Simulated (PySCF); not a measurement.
## Correlation energy of Bk⁶⁷⁺ (berkelium, charge +67)

Starting occupation: [Ar] 3d10 4s2. Calculation: PySCF 2.14, in an uncontracted even-tempered set (17 s from 5.7 bohr⁻², ratio 2.6; 15 p from 7.4 bohr⁻², ratio 2.6; 10 d from 7.4 bohr⁻², ratio 2.6; 6 f from 7.5 bohr⁻², ratio 2.8); X2C-1e with screened-nucleus spin-orbit coupling, Gaussian nucleus. Frozen: [Ar]; 12 electrons correlated; the 84 highest virtual spinors left out.

MP2 pair energies summed by pair of shells (mhartree):

```csv
pair,energy,share (%)
3d3/2-3d5/2,-192.32,34.5
3d5/2-3d5/2,-136.21,24.5
4s1/2-4s1/2,-65.98,11.8
3d5/2-4s1/2,-63.14,11.3
3d3/2-3d3/2,-59.04,10.6
3d3/2-4s1/2,-40.18,7.2
```

Total MP2 correlation energy: -556.88 mhartree.

The virtual space was cut to 68 spinors, which keep -537.70 of the -556.88 mhartree of MP2 correlation.

```
  level  correlation energy (mhartree)
   CCSD                        -541.84
    (T)                          -0.47
CCSD(T)                        -542.31
```

Diagnostics: T1 = 6.9e-05, largest double amplitude 0.059.

Cost of the coupled-cluster step: 91 s of wall time on 1 thread of Neoverse-V2 (shared host), for 12 occupied and 68 virtual spinors.

The coupled-cluster values are those of the cut space; adding the MP2 remainder, -19.18 mhartree, estimates the full space.

At this charge the one-electron X2C treatment keeps the bare 1/r₁₂, with no two-electron picture change or Breit term. The effect here is smaller than on the frozen 1s shell.
